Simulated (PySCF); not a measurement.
Choosing a molecule for a target property.

All species are isolated and taken at one optimised geometry, non-relativistic unless stated; the electronic structure was computed with PySCF and density fitting.

Dipoles, sizes and rotational constants follow the conformer. The torsions of the flexible species, by atom-mapped SMILES:
- `[CH3:1][CH2:2][c:3]1[cH:4][cH:5][c:6]([F:7])[o:8]1`: C1–C2–C3–C4 94°
- `[O:1]=[CH:2][c:3]1[s:4][n:5][n:6][c:7]1[SiH3:8]`: O1–C2–C3–S4 180°
- `[CH2:1]=[CH:2][C:3](=[CH2:4])/[CH:5]=[N:6]\[CH3:7]`: C1–C2–C3–C4 -171°, C2–C3–C5–N6 -119°
- `[CH3:1][Si@@H:2]([PH2:3])[C:4]#[C:5][CH2:6][NH2:7]`: H–P3–Si2–C1 168°, H–P3–Si2–C1 76°, H–N7–C6–C5 58°, H–N7–C6–C5 -60°

(1) Wanted: electronic spatial extent ⟨r²⟩ about the centre of nuclear charge between 900 bohr² and 1600 bohr² (wB97X-D/def2-SVPD) and lowest triplet excitation (Tamm–Dancoff) above 3.1 eV (TDA wB97X-D/def2-SVPD), at GFN2-xTB geometries. Which candidate meets both?
A. `C=CC(=C)/C=N\C`
B. `O=Cc1c([SiH3])nns1`
C. `CCC1=CC=C(F)O1`
D. `C[Si@@H](P)C#CCN`

(2) Wanted: HOMO–LUMO gap below 9 eV (wB97X-D/def2-SVPD) and dipole moment above 1 D (wB97X-D/def2-SVPD), at GFN2-xTB geometries. Which candidate meets both?
A. `CCC1=CC=C(F)O1`
B. `C[Si@@H](P)C#CCN`
C. `C=CC(=C)/C=N\C`
D. `O=Cc1c([SiH3])nns1`

## Answers

(1) C. Computed values:
| species | electronic spatial extent ⟨r²⟩ about the centre of nuclear charge | lowest triplet excitation (Tamm–Dancoff) |
| --- | --- | --- |
| C=CC(=C)/C=N\C | 839 bohr² | 3.33 eV |
| CCC1=CC=C(F)O1 | 1030 bohr² | 4.05 eV |
| O=Cc1c([SiH3])nns1 | 1254 bohr² | 2.93 eV |
| C[Si@@H](P)C#CCN | 1861 bohr² | 4.98 eV |

(2) D. Computed values:
| species | HOMO–LUMO gap | dipole moment |
| --- | --- | --- |
| O=Cc1c([SiH3])nns1 | 8.31 eV | 2.64 D |
| C=CC(=C)/C=N\C | 9.35 eV | 1.88 D |
| CCC1=CC=C(F)O1 | 10.20 eV | 2.10 D |
| C[Si@@H](P)C#CCN | 10.38 eV | 0.65 D |

Cost: 4 timed runs behind this (TDDFT wB97X-D/def2-SVPD; inputs of 12 to 17 atoms) needed 36 to 96 s of wall time each, on one thread of Arm Neoverse N1 or Intel Xeon at 2.7 GHz (where recorded). Some hosts were shared with other jobs.
